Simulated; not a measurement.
C, 6 electrons, occupied as [He] 2s2 2p2. Calculated with a radial shooting solver on a logarithmic mesh with Libxc functionals: scalar-relativistic Kohn-Sham, r2SCAN, spin-polarised, spherical densities, finite nucleus; open shells are filled with parallel spins first; meta-GGA in the generalised Kohn-Sham scheme; Fermi nuclear charge, rms radius 2.4702 fm.

Normalised radial functions P(r) = r R(r), r in bohr:

r         1s up
0.02438  0.5837
0.03357  0.7606
0.04661  0.9767
0.06418  1.2116
0.08839  1.4461
0.1217   1.6382
0.169    1.7298
0.2327   1.6560
0.3204   1.3940
0.4413   0.9866
0.6126   0.5422
0.8436   0.2239
1.162    0.0624
1.6      0.0100
2.203    0.0008
3.059    0.0000
4.212    0.0000
5.801    0.0000

1s up: eigenvalue -277.16 eV, 0 radial nodes, <r> = 0.270 bohr, 90 % of the charge inside 0.485 bohr.

Cost: the run behind this took 0.16 s of wall time on one thread (processor not recorded).
